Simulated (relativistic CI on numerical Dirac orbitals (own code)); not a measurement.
Sensitivity of the levels of Es LXXV to α and to the nuclear radius

These numbers are calculated, not measured: Dirac-Coulomb-Breit CI, orbitals from a KLI potential per configuration, derivatives by finite differences, unscaled Slater integrals, QED left out (own radial code, finite nucleus).

Configuration list (outside the closed core [Ne]): 3s2 3p6 3d7, 3s2 3p5 3d8, 3s2 3p4 3d9, 3s 3p6 3d8, 3p6 3d9, 3s 3p5 3d9, 3s2 3p6 3d6 4s, 3s2 3p6 3d6 4p. Levels of other configurations are missing.

With x = (α/α₀)² − 1 an excitation energy changes as ω = ω₀ + qx; K = 2q/ω₀ is the relative enhancement. Terms are leading LS components, so labels can repeat. The field-shift factor is F = δν/δ⟨r²⟩ for the transition from the lowest level.

Lowest level 3s2 3p6 3d7 4F_9/2.

| Level | ω₀ (cm⁻¹) | q (cm⁻¹) | K | F (GHz/fm²) |
| --- | --- | --- | --- | --- |
| 3s2 3p6 3d7 2P_3/2 | 161816 | 27550 | 0.341 | 0.491 |
| 3s2 3p6 3d7 2D_5/2 | 259350 | 39550 | 0.305 | 7.1 |
| 3s2 3p6 3d7 4F_7/2 | 2173962 | 2.301e+06 | 2.12 | 253 |
| 3s2 3p6 3d7 4F_9/2 | 2237249 | 2.277e+06 | 2.04 | 254 |
| 3s2 3p6 3d7 4P_3/2 | 2299672 | 2.32e+06 | 2.02 | 256 |
| 3s2 3p6 3d7 4P_5/2 | 2328895 | 2.318e+06 | 1.99 | 256 |
| 3s2 3p6 3d7 2H_11/2 | 2330362 | 2.262e+06 | 1.94 | 256 |
| 3s2 3p6 3d7 2P_1/2 | 2334662 | 2.312e+06 | 1.98 | 252 |
| 3s2 3p6 3d7 2F_7/2 | 2435974 | 2.298e+06 | 1.89 | 257 |
| 3s2 3p6 3d7 2F_5/2 | 2478884 | 2.301e+06 | 1.86 | 258 |
| 3s2 3p6 3d7 2D_3/2 | 2711649 | 2.328e+06 | 1.72 | 266 |
| 3s2 3p6 3d7 4F_5/2 | 4423895 | 4.599e+06 | 2.08 | 507 |
| 3s2 3p6 3d7 4P_3/2 | 4482274 | 4.611e+06 | 2.06 | 506 |

At this charge energies of transitions that change n are usually good to better than 1 %, and those within a shell (Δn = 0) to a few per cent.
